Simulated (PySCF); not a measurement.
Work out the structure from these simulated measurements.

Formula: C4H5N3.

* Dipole: 5.28 D [B3LYP/def2-SVPD]
* Rotational structure: rotational constants A, B, C: 6.210, 2.745, 1.926 GHz [GFN2-xTB]
* Polarisability: 64.8 au [B3LYP/def2-SVPD]
* XPS: C1s 291.4, C1s 291.6, C1s 292.3, C1s 292.5, N1s 405.8, N1s 405.8, N1s 406.7 eV [ΔSCF SCAN, pcX-2 on the ionised atom, pcseg-1 elsewhere, spin-free X2C]
* NMR, other nuclei: isotropic shieldings of nuclei other than C and H, by class: -274 (1 N), -168 (1 N), -165 (1 N) ppm [GIAO PBE0/pcSseg-1]
* 13C NMR: chemical shifts (computed TMS as zero) by class: 162.6 (1 C), 152.4 (1 C), 122.9 (1 C), 24.8 (1 C) ppm [GIAO PBE0/pcSseg-1]
* UV, first state: lowest singlet excitation: 3.30 eV (376 nm, f = 0.004) [TDDFT B3LYP/def2-SVPD]

The electronic properties come from PySCF, for the isolated species, density fitting. Levels stand in brackets. Geometry: GFN2-xTB; no solvent, vibrations or thermal averaging. NMR values are class means; diastereotopic atoms form classes of their own.

Question: Propose a structure and show how it fits.

Answer: Numbering: `[CH3:1][c:2]1[cH:3][cH:4][n:5][n:6][n:7]1`. Its formula, C4H5N3, gives 4 degrees of unsaturation: 1 ring and 3 π bonds in the structure found (Kekulé form). 4 carbons fall into 4 classes; from least to most shielded: substituted aromatic carbon [C2] (162.6 ppm), aromatic CH next to a ring nitrogen [C4] (152.4 ppm), aromatic CH carbon [C3] (122.9 ppm), benzylic-type carbon [C1] (24.8 ppm). The other shieldings belong to: -274 ppm, pyridine-type nitrogen [N6]; -168 ppm, pyridine-type nitrogen [N7]; -165 ppm, pyridine-type nitrogen [N5]. The core levels belong to: C1s 291.4 eV, benzylic-type carbon [C1]; C1s 291.6 eV, aromatic CH carbon [C3]; C1s 292.3 eV, aromatic CH next to a ring nitrogen [C4]; C1s 292.5 eV, substituted aromatic carbon [C2]; N1s 405.8 eV, pyridine-type nitrogen [N7]; N1s 405.8 eV, pyridine-type nitrogen [N5]; N1s 406.7 eV, pyridine-type nitrogen [N6]. The hole state at 292.5 eV has ⟨S²⟩ = 0.84 against 0.75, so that value is less sure. S1 is mainly HOMO→LUMO (weight 1.00); the largest Löwdin shares of the orbital it empties are 0.47 on a pyridine-type nitrogen, 0.20 on each of 2 atoms of one kind (pyridine-type nitrogen) and 0.05 on the substituted aromatic carbon, of the orbital it fills 0.27 on a pyridine-type nitrogen, 0.23 on the aromatic CH carbon, 0.13 on a pyridine-type nitrogen and 0.12 on a pyridine-type nitrogen. The optimised geometry has point group Cs and is an asymmetric top. Structure: 4-methyl-1,2,3-triazine (`Cc1ccnnn1`). Computed isomers that give other values at the same levels: `C=Cn1nccn1` (13C chemical shifts (computed TMS as zero) by class: 139.8 (1 C), 139.7 (2 C), 109.8 (1 C) ppm); `C=Cc1ncn[nH]1` (13C chemical shifts (computed TMS as zero) by class: 158.2 (1 C), 156.2 (1 C), 130.9 (1 C), 127.5 (1 C) ppm); `C=Cn1ccnn1` (13C chemical shifts (computed TMS as zero) by class: 137.5 (1 C), 134.6 (1 C), 129.8 (1 C), 111.6 (1 C) ppm). The assignments are read from this structure; whether some other isomer fits the data as well wasn't checked.

Timing: 6 timed runs behind this (inputs of 12 atoms) took 16 to 69 s of wall time each (median 20 s), on one thread of Arm Neoverse V1 or Intel Xeon Platinum 8581C (where recorded). Of these: PBE0/pcSseg-1 NMR shielding (4 runs), 16 to 49 s each; TDDFT B3LYP/def2-SVPD, 22 s. The times give a sense of scale, and aren't a controlled comparison. Some hosts were shared with other jobs, which can slow a run.
